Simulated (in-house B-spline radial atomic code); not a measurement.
Settings and results of a run for Mt. Method: scalar-relativistic (X2C) BP86, spin-polarised, spherical fractional occupations, Fermi nucleus of rms radius 6.01962 fm. Calculated with an all-electron radial atomic-structure program (B-spline basis).

Command:
```bash
python run_scf.py task.json out
```
Settings (nuclear radius in fm, mass in u):
```
Z                109
configuration    [Rn] 5f14 6d7 7s2
hamiltonian      x2c
method           b88,p86
spin_polarised   True
nucleus          fermi
rms_radius       6.01962
atomic_mass      277.15353
speed_of_light   137.035999084
```

Output (hartree, bohr):
```
 radial grid: 76 intervals, B-splines of order 8, outer radius 50 bohr

 iter        energy (Eh)    residual
    1      -43684.343256    2.81e+00
    2      -43687.989555    3.98e-01
    3      -43690.000906    1.03e-01
    4      -43690.235758    4.96e-02
    5      -43690.215014    2.72e-02
    6      -43690.237615    1.85e-02
    7      -43690.255177    1.85e-03
    8      -43690.255383    3.29e-04
    9      -43690.255388    2.94e-05
   10      -43690.255388    2.23e-06
   11      -43690.255388    2.53e-07

 total energy                    -43690.25539
 kinetic                           60594.7737
 electron-nucleus                -119430.6660
 Hartree                           15829.6837
 exchange-correlation               -684.0467

 orbital      occ     eigenvalue          <r>       <r^2>       <1/r>       r_max
 1s up      1.000     -6519.6787   0.00928761 0.000130406     215.416    0.004517
 1s down    1.000     -6519.6788   0.00928761 0.000130406     215.416    0.004517
 2s up      1.000     -1308.1318    0.0421085  0.00218224     53.5076     0.03591
 2s down    1.000     -1308.1287    0.0421085  0.00218223     53.5077     0.03591
 2p up      3.000     -1017.8721    0.0418777  0.00217845     31.5645     0.03184
 2p down    3.000     -1017.8692    0.0418776  0.00217844     31.5645     0.03184
 3s up      1.000      -347.7696      0.11197   0.0145392     18.0397      0.1044
 3s down    1.000      -347.7685      0.11197   0.0145391     18.0397      0.1044
 3p up      3.000      -269.7519     0.119815   0.0168057     12.3626      0.1109
 3p down    3.000      -269.7508     0.119815   0.0168057     12.3626      0.1109
 3d up      5.000      -213.2250     0.111837    0.014617     10.7111     0.09233
 3d down    5.000      -213.2229     0.111837    0.014617     10.7111     0.09233
 4s up      1.000       -97.5832     0.240693   0.0656463      7.4464      0.2318
 4s down    1.000       -97.5807     0.240694   0.0656467      7.4463      0.2318
 4p up      3.000       -72.1521     0.265923   0.0805132     5.54096      0.2549
 4p down    3.000       -72.1498     0.265922   0.0805122     5.54093      0.2549
 4d up      5.000       -50.9620     0.277033   0.0882783     4.81857      0.2595
 4d down    5.000       -50.9594      0.27703   0.0882758     4.81859      0.2596
 5s up      1.000       -24.4159     0.479321     0.25722     3.34182       0.464
 5s down    1.000       -24.4100     0.479335    0.257237     3.34177       0.464
 5p up      3.000       -15.9711      0.54719    0.336312     2.58746      0.5238
 5p down    3.000       -15.9658     0.547213    0.336328     2.58725      0.5239
 4f up      7.000       -31.8231     0.264297   0.0806336     4.43524      0.2192
 4f down    7.000       -31.8206     0.264292   0.0806295     4.43531      0.2192
 5d up      5.000        -8.4528     0.626058    0.444397     2.15209       0.582
 5d down    5.000        -8.4476     0.625904    0.444101     2.15232      0.5821
 6s up      1.000        -4.0936      1.00381     1.12377     1.41949      0.9353
 6s down    1.000        -4.0695      1.00064     1.11649      1.4253      0.9339
 6p up      3.000        -1.9244      1.25241     1.76048     1.05432       1.128
 6p down    3.000        -1.8799      1.24662     1.74489     1.06091       1.124
 5f up      7.000        -1.8295     0.778341    0.710696     1.67607      0.6557
 5f down    7.000        -1.8183     0.775626    0.704845     1.68038      0.6555
 6d up      5.000        -0.2444      1.97445      4.5992    0.658109       1.543
 6d down    2.000        -0.1889      2.02601     4.90919    0.647972       1.539
 7s up      1.000        -0.3192      2.66537     8.04888    0.483167       2.269
 7s down    1.000        -0.2775      2.74842     8.59692    0.467581       2.305
```

Time taken, with all properties: 0.64 s on 1 thread of Intel(R) Xeon(R) Platinum 8259CL CPU @ 2.50GHz, on a shared host.

One-electron X2C: radii and densities carry no picture-change correction, so inner-shell <1/r> comes out high (for 1s by about 2 % at Z = 33, 5 % at 54, 10 % at 75, 30 % at 118) and <r> low.
